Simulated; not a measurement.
Gas-phase electronic energies from the program, PBE0-D4/def2-TZVP geometries. CBS: MP2 limit from def2 TZ/QZ plus the TZ coupled-cluster correction, frozen cores. This one scheme is used for every species. DFT in def2-TZVPP. B3LYP here is the variant with VWN-RPA as its local correlation; programs differ in this. One conformer a species, not always the lowest.

Consider the silylene formation by 1,1-elimination: `C[SiH2][SiH](F)Cl` → `C[SiH2]F` + `[SiH]Cl`.

Q: Is it downhill or uphill in electronic energy at CCSD(T)/CBS, and by how much? (Best estimate.)

A: the program gave: Uphill: ΔE = +192.6 kJ/mol.

Q: What do these levels give: PBE0-D4, ωB97X-V, ωB97M-V, B2PLYP, PBE, r2SCAN, B3LYP, HF/def2-TZVPP, SCS-MP2/def2-TZVPP, CCSD/def2-TZVPP, HF/def2-QZVPP, HF/CBS(def2)? (An estimate is asked.)

A: Computed: PBE0-D4 210.9, ωB97X-V 205.3, ωB97M-V 183.3, B2PLYP 181.7, PBE 191.9, r2SCAN 209.8, B3LYP 170.4, HF/def2-TZVPP 168.1, SCS-MP2/def2-TZVPP 187.2, CCSD/def2-TZVPP 182.5, HF/def2-QZVPP 167.9, HF/CBS(def2) 167.9 kJ/mol.

Largest T1 diagnostic among the species: 0.013.

From PBE to PBE0 (25 % exact exchange), in def2-TZVPP and without D4, ΔE moves by +9.2 kJ/mol. In def2-TZVPP, CCSD(T) changes the Hartree–Fock value by +18.3 kJ/mol (the triples alone add +3.9 kJ/mol) and MP2 changes it by +31.1 kJ/mol. The D4 term adds +17.5 kJ/mol with B3LYP and +9.9 kJ/mol with PBE0; it sums over pairs of atoms, weighted by their polarisabilities, and B3LYP, whose exchange is more repulsive, gets the larger term.

Wall-clock times of runs on species here (3 to 11 atoms): PBE0-D4/def2-TZVPP single point (3 runs), 0.91 to 3.8 s each on 2 to 4 threads; wB97X-V/def2-TZVPP single point (3 runs), 2.5 to 9 s each on 2 to 4 threads; PBE0-D4/def2-TZVP relaxation (3 runs), 5.5 to 34 s each on 2 to 4 threads; PBE0-D4/def2-TZVP vibrational analysis (2 runs), 11 to 59 s each on 2 threads. They ran on AMD EPYC 7R13 or Arm Neoverse V2 (where recorded). Some hosts were shared, and the program was a development build.
